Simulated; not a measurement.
## Reading a saddle point

A first-order saddle point of SiNH8OF, closed shell, PBE0-D4/def2-TZVP, with one imaginary mode of 439i cm⁻¹:

Si1  (0.248, 1.007, -0.821)
H2  (-0.562, 0.841, 0.610)
H3  (-0.628, 0.246, -1.766)
H4  (-0.385, 2.375, -0.804)
O5  (1.696, 1.618, -1.378)
H6  (0.058, -1.609, 0.685)
F7  (1.084, -0.436, -0.265)
H8  (-0.795, -0.216, 0.949)
N9  (-0.797, -1.372, 1.202)
H10  (2.391, 0.958, -1.419)
H11  (-0.705, -1.565, 2.192)
H12  (-1.605, -1.847, 0.816)
(Å)

Program: an electronic-structure code. Basis: def2-TZVPP and def2-QZVPP. Cores are frozen in the correlated methods. Extrapolation: Hartree–Fock as exp(−7.88 √X), correlation as X^−2.97.

Question: Which contacts change along the imaginary mode, and what lies on either side? (A judgement: the text doesn't fix the answer.)

Answer: The calculation gives: The step is SiH₄O ([OH][SiH3]) + NH₃ + HF → SiH₃OF ([OH][SiH2][F]) + NH₃ + H₂, with the molecules in contact on both sides. Shortening one way: Si1–F7, H2–H8, H6–N9; lengthening the same way: Si1–H2, H6–F7, H8–N9.
```json
{"pair": "Si1–F7", "one side (Å)": "3.61", "saddle (Å)": "1.76", "other side (Å)": "1.61"}
{"pair": "H2–H8", "one side (Å)": "2.24", "saddle (Å)": "1.13", "other side (Å)": "0.75"}
{"pair": "H6–N9", "one side (Å)": "1.53", "saddle (Å)": "1.03", "other side (Å)": "1.01"}
{"pair": "Si1–H2", "one side (Å)": "1.50", "saddle (Å)": "1.65", "other side (Å)": "3.99"}
{"pair": "H6–F7", "one side (Å)": "0.99", "saddle (Å)": "1.83", "other side (Å)": "2.52"}
{"pair": "H8–N9", "one side (Å)": "1.02", "saddle (Å)": "1.18", "other side (Å)": "2.78"}
```

Question: Which side is lower, and how far does the saddle lie above each? (An estimate is asked for; the value comes from the calculation.)

Answer: The calculation gives: The side with Si1–F7, H2–H8, H6–N9 short is lower by 71.7 kJ/mol; the saddle lies 183.0 kJ/mol above it and 111.3 kJ/mol above the other (CCSD(T) at an estimated basis limit (MP2 extrapolated from triple and quadruple zeta, plus CCSD(T) − MP2 in triple zeta); electronic energies).

No T1 diagnostic of these runs exceeds 0.012.

Labels in which every atom is bracketed show which atoms are joined, not bond orders.

For scale, one of the runs: CCSD(T)/def2-TZVPP, 247 basis functions, launched by `dft run in.yaml --threads 4 --pin off --events-out ev --progress --plain --max-ram 9574MiB`. The run took 110 s on 4 CPU threads of an Arm Neoverse V2 (shared host), with 5.2 GiB of host memory at its peak.
